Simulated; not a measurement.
Values are calculated unless marked as measured or tabulated.
Neutral darmstadtium inside a hard spherical wall (all orbitals vanish at R), configuration held at [Rn] 5f14 6d9 7s1 and not refilled when levels cross. Level of theory: scalar-relativistic Kohn-Sham, r2SCAN, spin-polarised, spherical densities, finite nucleus; open shells are filled with parallel spins first (spin-orbit coupling, left out, can overturn this in heavy ions); meta-GGA in the generalised Kohn-Sham scheme; Fermi nuclear charge, rms radius 6.05 fm (estimated from 0.836 A^(1/3) + 0.57 fm) (a radial shooting solver on a logarithmic mesh with Libxc functionals). Eigenvalues in eV for spin up, with the zero of energy where the potential of the charges vanishes at infinity; a dash marks a level that is unbound or too diffuse for the functional's potential to be trusted. A positive occupied level is held by the wall or, in an anion where self-interaction has pushed it up, behind a barrier. The pressure on the wall is -dE/dV.

| R (bohr) | E (hartree) | kinetic (hartree) | e(5f) | e(6p) | e(7s) | e(6d) | e(7p, empty) | e(7d, empty) | pressure (GPa) |
|---|---|---|---|---|---|---|---|---|---|
| free | -44680.0488 | 58219.660 | -56.531 | -54.160 | -8.886 | -6.371 | - | - | 0 |
| 20 | -44680.0488 | 58219.660 | -56.531 | -54.160 | -8.886 | -6.371 | - | - | < 0.0001 |
| 15 | -44680.0488 | 58219.660 | -56.531 | -54.160 | -8.886 | -6.371 | -0.668 | - | < 0.0001 |
| 8 | -44680.0478 | 58219.670 | -56.463 | -54.094 | -8.837 | -6.313 | -0.211 | 5.751 | 0.0521 |
| 4 | -44679.6415 | 58221.985 | -50.191 | -48.346 | -2.751 | -1.034 | 12.420 | 34.670 | 96.8 |
| 3 | -44677.7407 | 58230.652 | -37.369 | -37.386 | 15.246 | 11.178 | 42.113 | 80.881 | 1120 |
| 2 | -44660.1187 | 58303.804 | 11.212 | 7.632 | 123.84 | 71.718 | 192.49 | 271.03 | 29300 |
| 1.5 | -44597.8741 | 58539.654 | 98.150 | 116.80 | 386.68 | 216.96 | 512.70 | 634.99 | 269000 |

Time and hardware: 8 timed runs behind this needed 0.22 to 0.27 s of wall time each (median 0.24 s), on one thread (processor not recorded).
